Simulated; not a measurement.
Results of a calculation; reference values are marked as such.
Lr IV, configuration [Rn] 5f13.5 7p0.5 (fractional occupations, a model configuration). Level of theory: Dirac Kohn-Sham, BLYP, spin-unpolarised, spherical densities, finite nucleus; open shells are shared between the two j in proportion to 2j + 1; Fermi nuclear charge, rms radius 5.95 fm (estimated from 0.836 A^(1/3) + 0.57 fm) (a radial shooting solver on a logarithmic mesh with Libxc functionals).

Unscreened Slater integrals over Kohn-Sham orbitals (cm^-1). Large and small components are both included.

| integral | value |
|---|---|
| F0(7p3/2,7p3/2) | 53729 |
| F2(7p3/2,7p3/2) | 29784 |
| F0(7p3/2,7p1/2) | 57075 |
| G2(7p3/2,7p1/2) | 28838 |
| F0(7p3/2,5f7/2) | 69587 |
| F2(7p3/2,5f7/2) | 12374 |
| G2(7p3/2,5f7/2) | 3423.2 |
| G4(7p3/2,5f7/2) | 3071.8 |
| F0(7p3/2,5f5/2) | 69740 |
| F2(7p3/2,5f5/2) | 12019 |
| G2(7p3/2,5f5/2) | 3301.5 |
| G4(7p3/2,5f5/2) | 2960.4 |
| F0(7p1/2,7p1/2) | 61636 |
| F0(7p1/2,5f7/2) | 78573 |
| G4(7p1/2,5f7/2) | 3819.5 |
| F0(7p1/2,5f5/2) | 78764 |
| G2(7p1/2,5f5/2) | 4067.8 |
| F0(5f7/2,5f7/2) | 202640 |
| F2(5f7/2,5f7/2) | 100570 |
| F4(5f7/2,5f7/2) | 65797 |
| F6(5f7/2,5f7/2) | 48383 |
| F0(5f7/2,5f5/2) | 205630 |
| F2(5f7/2,5f5/2) | 102110 |
| F4(5f7/2,5f5/2) | 66854 |
| G2(5f7/2,5f5/2) | 101910 |
| G4(5f7/2,5f5/2) | 66745 |
| G6(5f7/2,5f5/2) | 49104 |
| F0(5f5/2,5f5/2) | 208750 |
| F2(5f5/2,5f5/2) | 103830 |
| F4(5f5/2,5f5/2) | 68050 |

Time and hardware: the run behind this took 0.16 s of wall time on one thread (processor not recorded).
